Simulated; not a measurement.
**C2H2 ··· SiH3Cl**

The pair of C2H2 (SMILES C#C, atoms 1–4) and SiH3Cl (SMILES [SiH3]Cl, atoms 5–9), both closed shells, in one local arrangement (a lower one may exist), relaxed at PBE0-D4/def2-TZVP:

C1  (-0.597, -0.517, -2.189)
C2  (0.471, -0.019, -1.977)
H3  (-1.545, -0.959, -2.384)
H4  (1.419, 0.424, -1.774)
Si5  (-0.072, 0.163, 1.684)
Cl6  (1.792, 0.938, 1.274)
H7  (-0.108, -1.246, 1.236)
H8  (-1.088, 0.975, 0.980)
H9  (-0.272, 0.243, 3.150)
(Å)

Program: an electronic-structure code. Basis: def2-TZVPPD, with def2-QZVPPD for the basis limit. Cores are frozen in the correlated methods. B3LYP uses VWN-RPA correlation. Extrapolation: Hartree–Fock as exp(−7.88 √X), correlation as X^−2.97. Interaction energies count from these two fragments, frozen as in the pair, with the counterpoise correction; negative means bound.

Problem. What is the interaction energy by CCSD(T) at an estimated basis limit (MP2 extrapolated from triple and quadruple zeta, plus CCSD(T) − MP2 in triple zeta)? (An estimate is asked for; the value comes from the calculation.)

Solution. The calculation gives: -1.79 kcal/mol. Hartree–Fock alone gives 0.31 kcal/mol at the basis limit, so without correlation the pair would not bind at this distance. It counts from the two fragments frozen as in the pair.

The same quantity by other methods in triple zeta, and each one's difference from that estimate:
| method | E_int (kcal/mol) | difference |
| --- | --- | --- |
| PBE-D4 | -2.08 | -0.29 |
| revPBE-D4 | -1.88 | -0.10 |
| BLYP-D4 | -1.78 | 0.00 |
| r2SCAN-D4 | -1.79 | 0.00 |
| B97M-V | -1.81 | -0.03 |
| PBE0-D4 | -2.04 | -0.25 |
| B3LYP-D4 | -1.95 | -0.16 |
| HSE06-D4 | -2.02 | -0.24 |
| wB97X-V | -1.88 | -0.10 |
| wB97M-V | -1.88 | -0.09 |
| B2PLYP | -0.63 | 1.16 |
| HF | 0.32 | 2.11 |
| MP2 | -1.70 | 0.08 |
| CCSD | -1.17 | 0.61 |
| CCSD(T) | -1.44 | 0.34 |
Differences are method less estimate.

Problem. Which atoms make the shortest contact between the fragments?

Solution. H4 and Cl6, 3.11 Å apart.

Basis-set superposition shift (counterpoise-corrected less uncorrected): CCSD(T) 0.50; MP2 0.50; HF 0.08; PBE0-D4 0.09; wB97M-V 0.10 kcal/mol.

No T1 diagnostic of these runs exceeds 0.014.

For scale, one of the runs: CCSD(T)/def2-TZVPPD, 258 basis functions, launched by `dft run in.yaml --threads 4 --pin off --events-out ev --progress --plain --max-ram 9574MiB`. The run took 91 s on 4 CPU threads of an Arm Neoverse V2 (shared host), with 5.6 GiB of host memory at its peak.
